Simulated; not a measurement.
Total energies of CH4ClFOSi (`CO[SiH](F)Cl`).

```xyz
9

C    -0.166    1.340    0.372
O    -0.695    0.202   -0.281
Si   -0.046   -1.267   -0.390
F     0.003   -1.976    1.030
Cl    1.885   -1.169   -1.042
H    -0.802    2.191    0.125
H    -0.165    1.200    1.456
H     0.853    1.547    0.035
H    -0.867   -2.069   -1.303
```

Total charge 0; spin multiplicity 1. The geometry is a stationary point of PBE0-D4/def2-TZVP. It is one conformer, not always the lowest. Basis def2-TZVPP, the Gaussian-basis code of the program.

RPA on PBE orbitals: Hartree–Fock energy of these orbitals -963.15891 Eh, correlation -1.53563 Eh (frozen core).

```json
{"functional": "LDA (SPW92)", "energy without D4 (Eh)": "-961.35486", "D4 term (kJ/mol)": "–"}
{"functional": "PBE", "energy without D4 (Eh)": "-964.97898", "D4 term (kJ/mol)": "-19.5"}
{"functional": "revPBE", "energy without D4 (Eh)": "-965.32465", "D4 term (kJ/mol)": "-58.5"}
{"functional": "BLYP", "energy without D4 (Eh)": "-965.50208", "D4 term (kJ/mol)": "-42.9"}
{"functional": "r2SCAN", "energy without D4 (Eh)": "-965.39577", "D4 term (kJ/mol)": "-4.7"}
{"functional": "B97M-V", "energy without D4 (Eh)": "-965.30158", "D4 term (kJ/mol)": "–"}
{"functional": "PBE0", "energy without D4 (Eh)": "-965.05306", "D4 term (kJ/mol)": "-16.5"}
{"functional": "B3LYP", "energy without D4 (Eh)": "-965.59088", "D4 term (kJ/mol)": "-31.5"}
{"functional": "r2SCANh", "energy without D4 (Eh)": "-965.38172", "D4 term (kJ/mol)": "-5.0"}
{"functional": "r2SCAN0", "energy without D4 (Eh)": "-965.36182", "D4 term (kJ/mol)": "-5.6"}
{"functional": "HSE06 (plane-wave form)", "energy without D4 (Eh)": "-965.02910", "D4 term (kJ/mol)": "-15.4"}
{"functional": "BHLYP", "energy without D4 (Eh)": "-965.46062", "D4 term (kJ/mol)": "-24.3"}
{"functional": "CAM-B3LYP", "energy without D4 (Eh)": "-965.50966", "D4 term (kJ/mol)": "-16.7"}
{"functional": "LC-ωPBE", "energy without D4 (Eh)": "-965.21523", "D4 term (kJ/mol)": "–"}
{"functional": "ωB97X-V", "energy without D4 (Eh)": "-965.36913", "D4 term (kJ/mol)": "–"}
{"functional": "ωB97M-V", "energy without D4 (Eh)": "-965.44482", "D4 term (kJ/mol)": "–"}
{"functional": "B2PLYP", "energy without D4 (Eh)": "-965.16898", "D4 term (kJ/mol)": "–"}
{"functional": "PBE-QIDH", "energy without D4 (Eh)": "-964.86437", "D4 term (kJ/mol)": "–"}
```

B3LYP takes the VWN-RPA correlation (the form of Gaussian; ORCA's B3LYP/G). HSE06 is the plane-wave form, built on full-range PBE exchange. The double hybrids freeze the cores in their second-order part.

LC-ωPBE has ω = 0.4 bohr⁻¹.

Wall times of runs on this molecule (9 atoms): LC-wPBE/def2-TZVPP single point, 1.1 s; PBE0-D4/def2-TZVPP single point, 1.3 s; wB97X-V/def2-TZVPP single point, 3 s; wB97M-V/def2-TZVPP single point, 4.2 s; PBE0-D4/def2-TZVP relaxation, 12 s; PBE0-D4/def2-TZVP vibrational analysis, 58 s. They ran on 4 threads of Intel Xeon 6975P-C. The hosts were shared, and the program was a development build.
